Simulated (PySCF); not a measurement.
A side-by-side comparison of computed properties.

First species: C₄H₁₁NSi.
SMILES: `N(C)(CC=C)[SiH3]`

Second species: C4H11NSi.
SMILES: `[C@@H]1([SiH2]CC1)NC`

Levels: wB97X-D/def2-SVPD for dipole moment, HOMO energy, LUMO energy, HOMO–LUMO gap, static isotropic polarisability and electronic spatial extent ⟨r²⟩ about the centre of nuclear charge; TDDFT wB97X-D/def2-SVPD for lowest singlet excitation; TDA wB97X-D/def2-SVPD for lowest triplet excitation (Tamm–Dancoff); GFN2-xTB for rotational constant A and rotational constant C. Geometries: GFN2-xTB. All species are isolated and taken at one optimised geometry, non-relativistic unless stated. Electronic properties by PySCF.

Dipoles, sizes and rotational constants follow the conformer. The torsions of the flexible species, by atom-mapped SMILES:
- `[CH2:1]=[CH:2][CH2:3][N:4]([CH3:5])[SiH3:6]`: C1–C2–C3–N4 -130°, C2–C3–N4–C5 68°
- `[CH3:1][NH:2][C@@H:3]1[CH2:4][CH2:5][SiH2:6]1`: C1–N2–C3–C4 -177°

| property | column X | column Y |
| --- | --- | --- |
| dipole moment | 0.68 D | 0.96 D |
| HOMO energy | -8.26 eV | -8.07 eV |
| LUMO energy | 1.85 eV | 1.94 eV |
| HOMO–LUMO gap | 10.11 eV | 10.01 eV |
| lowest singlet excitation | 5.72 eV | 5.77 eV |
| lowest triplet excitation (Tamm–Dancoff) | 4.64 eV | 5.51 eV |
| static isotropic polarisability | 84.4 au | 81.6 au |
| electronic spatial extent ⟨r²⟩ about the centre of nuclear charge | 979 bohr² | 810 bohr² |
| rotational constant A | 6.395 GHz | 4.772 GHz |
| rotational constant C | 1.282 GHz | 1.668 GHz |

(1) Which column belongs to which species?

(2) How does each property change from the first species to the second?

Answers

(1) Column X is the first species and column Y the second. The first has 17 atoms and 56 electrons, the second 17 and 56.

(2) dipole moment +0.28 D; HOMO energy +0.19 eV; LUMO energy +0.09 eV; HOMO–LUMO gap -0.10 eV; lowest singlet excitation +0.05 eV; lowest triplet excitation (Tamm–Dancoff) +0.87 eV; static isotropic polarisability -2.8 au; electronic spatial extent ⟨r²⟩ about the centre of nuclear charge -169 bohr²; rotational constant A -1.623 GHz; rotational constant C +0.386 GHz.

On the first: S1 lies 4.39 eV below the HOMO–LUMO gap; its leading configuration is HOMO→LUMO, weight 0.92. In wavenumbers S1 is 46100 cm⁻¹ (1 eV = 8065.54 cm⁻¹).

On the second: The principal polarisabilities are 71.8, 84.9 and 88.2 au; their mean is the isotropic value. S1 lies 4.24 eV below the HOMO–LUMO gap; its leading configuration is HOMO→LUMO, weight 0.83.

Time and hardware: of two timed runs behind this (TDDFT wB97X-D/def2-SVPD; inputs of 17 atoms), the shorter took 34 s of wall time and the longer 1.7 min, on one thread of AMD EPYC (where recorded). Some hosts were shared, so the times are rough.
